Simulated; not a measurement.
Consider the redistribution: `[SiH3]C1=C[SiH2]1` + `C[O][Zn][O][SiH3]` → `[SiH3][O][Zn][O][SiH3]` + `CC1=C[SiH2]1`.

Computed with an electronic-structure code on PBE0-D4/def2-TZVP structures; ΔE is electronic, products minus reactants. CCSD(T)/CBS is the MP2 limit (def2-TZVPP, def2-QZVPP) plus CCSD(T) − MP2 in def2-TZVPP, frozen cores. Functionals use def2-TZVPP. Scalar relativity is left out up to krypton. One conformer a species, not always the lowest.

`[SiH3]C1=C[SiH2]1`:

Cartesian coordinates in Å:
```
Si -1.572 -0.512 0.623
C 0.091 -0.071 -0.046
C 1.166 -0.669 -0.568
Si 1.411 1.112 -0.494
H -1.803 -1.981 0.575
H -1.668 -0.046 2.031
H -2.617 0.176 -0.178
H 1.432 -1.697 -0.785
H 2.263 1.731 0.547
H 1.298 1.958 -1.704
```

`C[O][Zn][O][SiH3]`:

```xyz
11

C    -0.332    2.769    0.740
O    -0.805    1.543    1.230
Zn   -0.284   -0.050    0.695
O     0.149   -1.709    0.324
Si    0.411   -2.731   -0.910
H    -0.535    2.905   -0.330
H     0.746    2.903    0.898
H    -0.845    3.574    1.277
H     0.395   -4.129   -0.404
H     1.732   -2.476   -1.553
H    -0.633   -2.599   -1.968
```

`[SiH3][O][Zn][O][SiH3]`:

```xyz
11

Si    2.383    0.593    1.876
O     1.014   -0.245    1.621
Zn   -0.210   -0.578    0.414
O    -1.475   -1.026   -0.709
Si   -2.336   -0.463   -1.968
H     3.485    0.113    0.993
H     2.799    0.422    3.292
H     2.191    2.047    1.605
H    -1.449   -0.058   -3.097
H    -3.253   -1.532   -2.444
H    -3.148    0.727   -1.584
```

`CC1=C[SiH2]1`:

Z-matrix (Å, degrees):
```
C
C 1 1.478
H 1 1.093 2 111.9
H 1 1.093 2 110.4 3 121.2
H 1 1.093 2 110.4 3 -121.2
C 2 1.332 1 138.0 3 -0.1
Si 2 1.815 1 154.1 3 179.9
H 6 1.084 2 135.5 1 0.0
H 7 1.484 2 121.9 1 -75.8
H 7 1.484 2 121.9 1 75.8
```

```tsv
level	ΔE (kcal/mol)
ωB97M-V	-40.6
CCSD/CBS(def2)	-42.0
```

What does CCSD(T)/CBS give? (An estimate is asked.)

Computed: -41.3 kcal/mol. The listed levels differ from it by 0.7, -0.7 kcal/mol.

Largest T1 diagnostic among the species: 0.016.

From BLYP to BHLYP (50 % exact exchange), in def2-TZVPP and without D4, ΔE moves by −4.8 kcal/mol. Leaving LDA and LC-ωPBE aside and taking each functional with its dispersion term where it has one, the values, not all of them listed here, spread over 5.7 kcal/mol, from BHLYP-D4 to revPBE-D4. LDA lies −1.5 kcal/mol from PBE without D4. At CCSD(T), def2-SVP lies +2.1 kcal/mol from the extrapolated value and def2-TZVPP +0.4 kcal/mol.

CCSD(T)/CBS has its own doubt, a few kJ/mol, so smaller differences from it don't rank the levels.

Wall times of runs on species here (10 to 11 atoms): revPBE-D4/def2-TZVPP single point (4 runs), 2.3 to 6.5 s each on 2 threads, plus one NVIDIA H100 GPU for 2 of the runs; PBE0-D4/def2-TZVPP single point (4 runs), 2.1 to 4.8 s each on 2 threads, plus one NVIDIA H100 GPU for 2 of the runs; wB97M-V/def2-TZVPP single point (4 runs), 6.5 to 13 s each on 2 threads, plus one NVIDIA H100 GPU for 2 of the runs; PBE0-D4/def2-TZVP vibrational analysis (4 runs), 61 s to 2.7 min each on 2 threads, plus one NVIDIA H100 GPU for 2 of the runs. They ran on AMD EPYC 7R13 or Arm Neoverse V2. The hosts and some GPUs were shared with other jobs. The program was a development build.
